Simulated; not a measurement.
Values are calculated unless marked as measured or tabulated.
Isoelectronic series with 9 electrons, all held in the configuration [He] 2s2 2p5, which need not be the ground one along the series. Level of theory: scalar-relativistic Kohn-Sham, BLYP, spin-unpolarised, spherical densities, point nucleus (a radial shooting solver on a logarithmic mesh with Libxc functionals). Total energies (hartree) and orbital eigenvalues (eV):

| ion | E (hartree) | 2p | 2s | 1s |
|---|---|---|---|---|
| Cm87+ | -18949.3878 | -29244.67 | -33691.78 | -138871.4 |
| Md92+ | -21408.8758 | -32833.97 | -38568.98 | -157563.4 |
| Sg97+ | -24124.8719 | -36673.70 | -44081.41 | -178414.4 |
| Rg102+ | -27145.3240 | -40773.61 | -50378.58 | -201884.1 |
| Lv107+ | -30541.6906 | -45143.93 | -57687.07 | -228663.3 |

Cost: 5 timed runs behind this took 0.08 to 0.09 s of wall time each (median 0.08 s), on one thread (processor not recorded).
